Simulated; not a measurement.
`C=C[Si](C)(F)Cl` + `F[Si](F)(Cl)Br` → `C[Si](F)(Cl)Br` + `C=C[Si](F)(F)Cl`  (redistribution)

Calculated with an electronic-structure code (gas phase, PBE0-D4/def2-TZVP geometries, no zero-point term in ΔE). CCSD(T)/CBS is the MP2 limit (def2-TZVPP, def2-QZVPP) plus CCSD(T) − MP2 in def2-TZVPP, frozen cores. DFT in def2-TZVPP. B3LYP here is the variant with VWN-RPA as its local correlation; programs differ in this. For Br outer-core shells are correlated without core-valence functions, which leaves a few kJ/mol of doubt a bond. Scalar relativity is left out up to krypton. One conformer a species, not always the lowest.

(1) Is it downhill or uphill in electronic energy at CCSD(T)/CBS, and by how much? (Best estimate.)

(2) What do these levels give: PBE0-D4, B3LYP-D4, B2PLYP, SCS-MP2/def2-TZVPP, CCSD/def2-TZVPP, HF/def2-QZVPP? (Estimate.)

Largest T1 diagnostic among the species: 0.011.

Results:

(1) Computed: Downhill: ΔE = -0.16 eV.

(2) Computed: PBE0-D4 -0.17, B3LYP-D4 -0.18, B2PLYP -0.18, SCS-MP2/def2-TZVPP -0.16, CCSD/def2-TZVPP -0.17, HF/def2-QZVPP -0.19 eV.

In def2-TZVPP, CCSD(T) changes the Hartree–Fock value by +0.03 eV (the triples alone add +0.00 eV) and MP2 changes it by +0.03 eV.

Wall-clock times of runs on species here: PBE0-D4/def2-TZVP vibrational analysis (3 runs), 50 s to 2.5 min each. They ran on 4 threads of Arm Neoverse V1 (where recorded). Some shared hosts; development build.
